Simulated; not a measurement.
Total energies of C₉H₁₆B, a doped cluster cut from the lattice of diamond (B on a surface site) from the program at PBE-D4/def2-TZVP, gas phase (1 Eh = 27.2114 eV = 2625.5 kJ/mol). The reference geometry is relaxed at PBE-D4/def2-SVP.

Cartesian coordinates in Å:
```
C -1.4570 0.5458 -0.0809
B 0.8215 0.9184 1.1680
C 0.6107 0.0168 -1.4087
C -0.0183 -1.4680 0.5422
C -0.8318 0.5504 -1.4939
C 1.4988 0.9337 -0.6211
C -0.6549 1.4873 0.8216
C -1.4508 -0.8955 0.4728
C 0.8468 -0.6485 1.5150
C 0.6166 -1.4252 -0.8658
H -2.5109 0.8941 -0.1730
H 1.6061 1.6592 1.7575
H 1.0347 0.0033 -2.4479
H -0.0728 -2.5325 0.8626
H -0.8377 1.5783 -1.9157
H -1.4267 -0.0879 -2.1813
H 1.4725 2.0015 -0.9028
H 2.5167 0.5664 -0.3933
H -0.6701 2.5303 0.4417
H -1.1066 1.5252 1.8471
H -1.9131 -0.9143 1.4833
H -2.0822 -1.5432 -0.1744
H 0.4286 -0.7280 2.5495
H 1.8731 -1.0708 1.5875
H 0.0505 -2.0810 -1.5616
H 1.6564 -1.8157 -0.8286
```

```
                state   geometry  energy (Eh)
     charge 0 doublet  reference   -377.01510
     charge 1 singlet  reference   -376.71539
    charge -1 singlet  reference   -377.09059
free C atom (triplet)          –    -37.79597
free B atom (doublet)          –    -24.61008
free H atom (doublet)          –     -0.49962
```

Single mean-field runs in def2-TZVP are fitted with def2-universal-jkfit.

(1) Work out the vertical ionisation energy to the singlet.

(2) Work out the vertical electron affinity, to the singlet.

(3) Give the fundamental gap IE − EA, the Mulliken electronegativity (IE + EA)/2 and the hardness (IE − EA)/2.

(4) What is the binding energy per atom against free atoms?

(1) E(charge 1 singlet) − E(charge 0 doublet) = -376.71539 − (-377.01510) = 0.29971 Eh = 8.16 eV. For comparison, −ε of the highest occupied level of the spin that leaves is 5.58 eV at this level, 2.58 eV less.

(2) E(charge 0 doublet) − E(charge -1 singlet) = -377.01510 − (-377.09059) = 0.07549 Eh = 2.05 eV. The basis lacks diffuse functions, which makes affinities too small.

(3) From the values in Eh: IE − EA = 0.29971 − 0.07549 = 0.22422 Eh = 6.10 eV; (IE + EA)/2 = 5.10 eV; (IE − EA)/2 = 3.05 eV.

(4) Atoms: 9 × (-37.79597) + 1 × (-24.61008) + 16 × (-0.49962) = -372.76773 Eh. Binding: -372.76773 − (-377.01510) = 4.24737 Eh = 115.58 eV, or 4.45 eV for each of 26 atoms (no zero-point energy, no counterpoise term).

At PBE-D4/def2-TZVP the highest occupied level of the charge -1 singlet lies above zero (up to 0.66 eV). By energy differences its removal costs 2.05 eV (vertical, to the charge 0 doublet, at PBE-D4/def2-TZVP); self-interaction error and the lack of diffuse functions both raise the level.

Run times: 3 timed runs behind this (PBE-D4/def2-TZVP single point; inputs of 26 atoms) took 4.7 to 5.5 s of wall time each, on one NVIDIA H100 GPU, with 2 threads of AMD EPYC 7R13. Launch command: `dft run in.yaml --threads 2 --pin off --events-out ev --progress --plain --max-ram 32768MiB --backend cuda --devices 0, --max-vram 18GiB`. The hosts and some GPUs were shared, and the program was a development build.
